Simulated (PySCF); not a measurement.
A GIAO shielding run with PySCF 2.14 (density fitting, scalar relativity only through the core potential, gas phase) on (H2In-mu-SMe)2:

```
$ OMP_NUM_THREADS=1 python probes_run.py task.json out

{"job": {"kind": "nmr", "xc": "PBE0", "basis": {"default": "pcSseg-1", "In": "def2-TZVP"}}, "charge": 0, "multiplicity": 1}
In     1.415513    -1.097971     0.200216
H      1.351058    -1.998098     1.667302
H      2.544144    -1.024507    -1.099028
S     -0.976999    -1.390563    -0.790024
C     -1.822181    -2.266980     0.569735
In    -1.425597     1.089193    -0.140647
H     -2.507357     0.973425     1.193925
H     -1.408838     2.035028    -1.580654
S      0.993379     1.404386     0.777423
C      1.821449     2.265170    -0.605529
H     -2.907096    -2.154570     0.442034
H     -1.530833    -1.876837     1.553834
H     -1.563386    -3.332266     0.511050
H      1.119562     2.455154    -1.428857
H      2.660708     1.662440    -0.977158
H      2.202113     3.223046    -0.227191
```

Hardware: 1 thread of an AMD EPYC, shared host. The job also computes population analyses, field gradients.

Question: How large is the calculation?

Answer: 96 electrons, 232 basis functions and 1206 auxiliary functions.

Question: How long does it take, and how much memory does it need?

Answer: 2.2 min of wall time, with 12 SCF cycles and 4 response iterations; peak memory 1.3 GiB. Times on a shared host scatter by some tens of per cent.

Question: And these other runs on the same molecule and hardware: GIAO shielding at wB97X-D/pcSseg-1 (def2-TZVP on In)?

Answer: wB97X-D/pcSseg-1 (def2-TZVP on In): 232 functions, 2.2 min.
